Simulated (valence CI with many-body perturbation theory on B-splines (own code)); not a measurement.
Fl LXXXII in brief

Method: relativistic CI+MBPT: five valence electrons over a frozen Dirac-Fock core [Ar] 3d10, a basis of 9 s, 9 p, 8 d, 6 f, 3 g, 1 h functions for each j, with the one-electron correlation potential Σ1 (screened to all orders), the two-electron term Σ2, the three-electron term Σ3, Breit, model QED; selected single and double excitations, second order for the rest, scaled by the run's own slope (own B-spline code, finite nucleus).

No measured spectrum was set against this ion. As an estimate, large intervals hold to a few tenths of a per cent, small ones and those within an open d or f shell to about a per cent. Among the levels kept, up to 730 cm⁻¹ of a level comes from second order outside the variational space, and about a tenth of that is noise between levels of different J, which matters for small intervals. The start configuration was taken from a lighter ion of the sequence.

Levels are named by their leading jj configuration (3d3/2^4 stands for four electrons in 3d with j = 3/2), which in mixed levels can hold well under half, so a name can repeat and another be missing.

Rates and lifetimes use the calculated energies. Strong lines usually hold to 10 to 20 %, long lifetimes can be off by a factor of two.

(1) What is the ground level?

(2) What is the ionisation energy?

(3) Among levels below 1658.6 eV, which E1 lines absorb most strongly from the ground level?

(4) Name the longest-lived excited levels whose lifetime is computed, and their main decay.

(5) How well does LS coupling describe the low levels?

## Answers

(1) (4s^2 4p1/2^2 4p3/2) J=3/2, composition 50 % 4s²4p³ ²P° + 28 % 4s²4p³ ²D° + 23 % 4s²4p³ ⁴S°, g = 1.323.

(2) 6914.6 eV.

(3) to (4s^2 4p1/2 4p3/2 4d3/2) J=5/2 at 0.8934 nm, f = 1.00; to (4s^2 4p1/2 4p3/2 4d3/2) J=3/2 at 0.8905 nm, f = 0.989; to (4s 4p1/2^2 4p3/2^2) J=3/2 at 0.9583 nm, f = 0.439.

(4) (4s^2 4p1/2 4p3/2 4d5/2) J=9/2 at 1545.9 eV lives 324 ps, mostly by E2 to (4s^2 4p1/2^2 4d5/2) J=5/2; (4s^2 4p1/2 4p3/2^2) J=1/2 at 1067.7 eV lives 141 ps, mostly by M1 to (4s^2 4p1/2^2 4p3/2) J=3/2.

(5) Among the lowest 20 levels the leading LS term, summed over configurations, holds 55 % on average. For single configurations the figures are 55 % in LS and 98 % in jj coupling. Terms mix most in the J = 5/2 level at 507.0 eV, where the leading one holds 37 %.

The calculation behind this took 65 s of wall time on one thread of Arm Neoverse V1. The host was shared, so the time is rough.
